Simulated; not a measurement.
The numbers below are computed, except where a source is named.
Ti, configuration [Ar] 3d2 4s2. Code: a radial shooting solver on a logarithmic mesh with Libxc functionals. Model: Dirac Kohn-Sham, Wu-Cohen GGA, spin-unpolarised, spherical densities, point nucleus; open shells fill j = l - 1/2 first.

Normalised radial functions P(r) = r R(r) (large component), r in bohr:

r	3s1/2
0.01076	0.1901
0.01242	0.2107
0.01423	0.2307
0.01643	0.2521
0.01898	0.2729
0.02174	0.2911
0.02511	0.3076
0.02877	0.3192
0.03323	0.3253
0.03837	0.3230
0.04396	0.3107
0.05077	0.2847
0.05864	0.2428
0.06718	0.1869
0.07758	0.1096
0.0896	0.0140
0.1027	-0.0905
0.1186	-0.2112
0.1358	-0.3270
0.1569	-0.4402
0.1812	-0.5293
0.2075	-0.5768
0.2397	-0.5731
0.2768	-0.5019
0.3171	-0.3676
0.3663	-0.1583
0.4196	0.0888
0.4846	0.3771
0.5597	0.6584
0.6412	0.8835
0.7405	1.0465
0.8552	1.1105
0.9798	1.0768
1.132	0.9571
1.307	0.7810
1.497	0.5951
1.729	0.4085
1.981	0.2621
2.288	0.1482
2.642	0.0749
3.027	0.0350
3.496	0.0137
4.037	0.0045
4.626	0.0013
5.342	0.0003
6.169	0.0001
7.068	0.0000
8.163	0.0000
9.352	0.0000
10.8	0.0000
12.47	0.0000
14.29	0.0000
16.5	0.0000

3s1/2: eigenvalue -62.439 eV, 2 radial nodes at r = 0.0913, 0.401 bohr, <r> = 1.01 bohr, 90 % of the charge inside 1.51 bohr.

The run behind this took 0.13 s of wall time on one thread (processor not recorded).
